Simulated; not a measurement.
All-electron atom: Fm XVIII in [Hg] 5f3. Calculated with a radial shooting solver on a logarithmic mesh with Libxc functionals: scalar-relativistic Kohn-Sham, SCAN, spin-polarised, spherical densities, finite nucleus; open shells are filled with parallel spins first (spin-orbit coupling, left out, can overturn this in heavy ions); meta-GGA in the generalised Kohn-Sham scheme; Fermi nuclear charge, rms radius 5.89 fm (estimated from 0.836 A^(1/3) + 0.57 fm).

Unscreened Slater integrals over Kohn-Sham orbitals (eV). They are taken over the spin-up orbitals.

\begin{tabular}{lr}
integral & value \\ \hline
F0(5f,5f) & 29.774 \\
F2(5f,5f) & 15.533 \\
F4(5f,5f) & 10.502 \\
F6(5f,5f) & 7.8625 \\
F0(5f,6s) & 25.387 \\
G3(5f,6s) & 6.4603 \\
F0(5f,5d) & 31.888 \\
F2(5f,5d) & 16.448 \\
F4(5f,5d) & 11.091 \\
G1(5f,5d) & 20.369 \\
G3(5f,5d) & 12.915 \\
G5(5f,5d) & 9.3586 \\
F0(5f,5p) & 33.240 \\
F2(5f,5p) & 16.518 \\
G2(5f,5p) & 14.853 \\
G4(5f,5p) & 10.259 \\
F0(6s,6s) & 23.051 \\
F0(6s,5d) & 26.483 \\
G2(6s,5d) & 4.6326 \\
F0(6s,5p) & 27.143 \\
G1(6s,5p) & 2.8294 \\
F0(5d,5d) & 34.652 \\
F2(5d,5d) & 18.450 \\
F4(5d,5d) & 12.696 \\
F0(5d,5p) & 36.482 \\
F2(5d,5p) & 19.282 \\
G1(5d,5p) & 24.206 \\
G3(5d,5p) & 15.382 \\
F0(5p,5p) & 38.750 \\
F2(5p,5p) & 20.928 \\
\end{tabular}

Derived for the open shells (J is the average intra-shell exchange parameter used in DFT+U). 5f: F4/F2 = 0.676, F6/F2 = 0.506, J = (286 F2 + 195 F4 + 250 F6)/6435 = 1.314 eV.

The run behind this took 0.33 s on one thread (processor not recorded).
